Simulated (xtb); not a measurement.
BBr3, singlet, at a GFN2-xTB geometry that leaves boron slightly out of the plane of the bromines. The equilibrium molecule is planar and has no dipole moment by symmetry, so any dipole here comes from this distortion.

Here is a job for xtb.
```
$ xtb mol.xyz --gfn 2 --alpb toluene --json

# file mol.xyz
4

B      0.01808306    -0.01978242    -0.03760993
Br    -1.50731106    -1.11118164    -0.13755349
Br     0.01971195     1.66670358    -0.86448993
Br     1.48501581    -0.55269588     1.00741627
```

### Question
What does this run give for the HOMO-LUMO gap, total energy, partial charges in atom order, dipole moment?

### Answer

```json
{
  "HOMO-LUMO gap": "3.85 eV",
  "total_energy": "-13.579227 Ha",
  "partial_charges_in_atom_order": "B1 0.43, Br2 -0.14, Br3 -0.14, Br4 -0.14",
  "dipole_moment": "0.25 D"
}
```
